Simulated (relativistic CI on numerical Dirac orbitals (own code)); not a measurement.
**Fl⁸²⁺: sensitivity of the levels to the model**

Base calculation: Dirac-Coulomb-Breit CI, KLI orbitals optimised for each configuration, model QED, unscaled Slater integrals.

Configurations in the expansion (outside the closed core [Ar] 3d10): 4s²4p², 4s²4p4d, 4s4p³, 4s²4d², 4s²4p4f, 4p⁴, 4s4p²4d, 4s²4f², 4s4p²4f, 4s²4d4f, 4p²4d², 4s4p4d², 4p²4f², 4p³4d, 4s4p4d4f, 4p³4f, 4s²4d5s, 4s²4p5s, 4s4p4f², 4s²4f5s, 4s²4p5p, 4p²4d4f, 4s4p4d5s, 4p³5s, 4s²4p5d, 4s4p²5s, 4s4p4f5s, 4s²4p5f, 4s²4p5g, 4s²5s², 4p²4d5s, 4s4p²5p, 4s²4p6s, 4p²4f5s, 4s4p²5d, 4s²4p6p. Levels of other configurations are missing.

Variants: (1) one mean potential for all configurations. Shifts of the energy above 4s²4p² ³P0, in eV, for the lowest level and the first level of each name with at least 55 % of one term (blank where a level changes its place among those of its configuration and J or its character, or is not in the variant):

```
       Level     Base   Δ(1)
  4s²4p² ³P0     0.00   0.00
  4s²4p² ³P1  1056.24  -0.01
  4s²4p² ¹D2  1063.18  -0.01
4s²4p4d ³F°2  1358.69  -0.36
 4s²4p4f ³G3  1879.86  -0.90
  4s²4p² ³P2  2126.40  -0.02
  4s²4p² ¹S0  2142.98  -0.02
  4s4p³ ³D°3  2335.05  -0.06
  4s4p³ ³P°0  2343.62  -0.07
  4s4p³ ¹D°2  2361.11  -0.08
4s²4p4d ³P°0  2450.11  -0.36
     4p⁴ ³P2  2575.81  -0.20
4s²4p4d ³F°4  2612.14  -0.38
 4s4p²4d ⁵D0  2615.39  -0.39
```

At this charge energies of transitions that change n are usually good to better than 1 %, and those within a shell (Δn = 0) to a few per cent.

Ionisation energy from the two ground configurations alone: base 8078.73 eV.

LS names give the leading component of a level, which can be under half, so a name can repeat, a term be missing and a line seem to break the LS rules.

Run times: of two timed runs behind this, the shorter took 3.9 s of wall time and the longer 5.2 s, on one thread (processor not recorded).
